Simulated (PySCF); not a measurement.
# NMR parameters of [In(CN)H3]-

[In(CN)H3]-, [CH3InN]-, point group C3v.

Geometry:
```
atom   x (Å)   y (Å)   z (Å)
 In1  -0.011  -0.005  -0.705
  C2   0.021   0.015   1.536
  N3   0.042   0.019   2.702
  H4   1.688  -0.004  -1.201
  H5  -0.875   1.464  -1.180
  H6  -0.865  -1.489  -1.151
```

Total charge -1.

GIAO calculations in PySCF on the PBE0-D3(BJ)/def2-SVP structure: isolated species, scalar relativity only through the core potential, equivalent atoms averaged; basis pcSseg-1 (def2-TZVP on In).

(1) Give the isotropic shieldings (ppm) with B3LYP, PBE0.

(2) And the chemical shifts, against references computed in the same way?

(3) Which part of the shielding of N3 depends on the functional?

## Answers

(1) 
| atoms | environment | B3LYP | PBE0 |
| --- | --- | --- | --- |
| N3 | nitrile nitrogen | -85.8 | -82.5 |
| C2 | nitrile carbon | 42.2 | 44.3 |
| H4/H5/H6 | hydrogen on a In bonded to C | 27.57 | 27.42 |
| HOMO–LUMO gap (eV) | – | 7.09 | 7.48 |

(2) 
```tsv
atoms	nucleus, reference	B3LYP	PBE0
N3	¹⁵N, NH3	349.3	348.2
C2	¹³C, TMS	137.1	140.1
H4/H5/H6	¹H, TMS	3.82	3.85
```

(3) Diamagnetic: B3LYP 343, PBE0 342 ppm; paramagnetic: B3LYP -429, PBE0 -425 ppm. The diamagnetic part, set mainly by inner electrons, hardly moves; the paramagnetic part goes with low-lying magnetically allowed excitations and carries the spread.

In is described by an effective core potential, so it has no shielding of its own here; spin–orbit effects on the atoms bonded to it, which can be large, are absent, and the values of these neighbours are rough. Experimental scales use liquid or dissolved standards, which lie at an offset from isolated NH3 (liquid NH3: subtract about 20 ppm). Unscaled 15N shifts of sp2 nitrogen come out 20 to 40 ppm too high even then.

Wall times with 6 atoms in the input: PBE0/pcSseg-1 In:def2-TZVP NMR shielding, 5.5 s; B3LYP/pcSseg-1 In:def2-TZVP NMR shielding, 8 s. They ran on one thread (processor not recorded). Each time covers all that its run computed.
